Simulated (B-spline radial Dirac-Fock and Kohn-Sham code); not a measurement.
## Ionisation of each subshell: Ds⁹²⁺

System: the Ds⁹²⁺ ion, configuration [Ne] 3s2 3p6 (predicted ground configuration); nuclear rms radius 6.0522 fm (A = 282).

Input file task.json (cfg lists n, l and occupation; rrms is the nuclear radius in fm):

```json
{"items": [{
  "Z": 110,
  "q": 92,
  "cfg": [[1, 0, 2], [2, 0, 2], [2, 1, 6], [3, 0, 2], [3, 1, 6]],
  "A": 282,
  "rrms": 6.0522,
  "do": ["binding"]
}]}
```

Command: `python xray_run.py task.json out`

The computed values come from a B-spline atomic structure program: Dirac-Fock ΔSCF + Breit + QED. No correlation. Energies are counted from the vacuum level.

All terms are in eV, carry their sign (relaxation lowers the binding energy) and add up to the binding energy; ⟨r⟩ is the mean radius of the orbital in the initial state.

```tsv
subshell	−ε (Koopmans)	relaxation	Breit	self-energy	vacuum polarisation	binding energy	⟨r⟩ (bohr)
K (1s)	192513.8	-52.35	-919.50	-748.24	252.51	191046.2	0.010
L1 (2s)	46122.4	-11.32	-125.20	-143.77	48.65	45890.8	0.041
L2 (2p1/2)	45146.4	-16.35	-205.87	-30.65	11.51	44905.1	0.032
L3 (2p3/2)	35212.4	-9.52	-84.96	-13.89	-1.09	35102.9	0.045
M1 (3s)	17967.9	-1.41	-31.15	-36.92	12.97	17911.4	0.105
M2 (3p1/2)	17564.1	-1.96	-50.55	-9.37	3.55	17505.8	0.097
M3 (3p3/2)	14877.6	-1.13	-20.93	-5.08	-0.30	14850.2	0.117
```

For the deepest level, K (1s), the Breit terms make up -0.481 % of the binding energy, QED -0.259 % and orbital relaxation -0.027 %.

Going to the tabulated ground configuration of the next ion removes an electron from M3 (3p3/2), computed at 14850.2 eV. NIST lists 14800 ± 400 eV as the ionisation energy of this species (theoretical), -50.19 eV from the computed value, within the stated uncertainty.
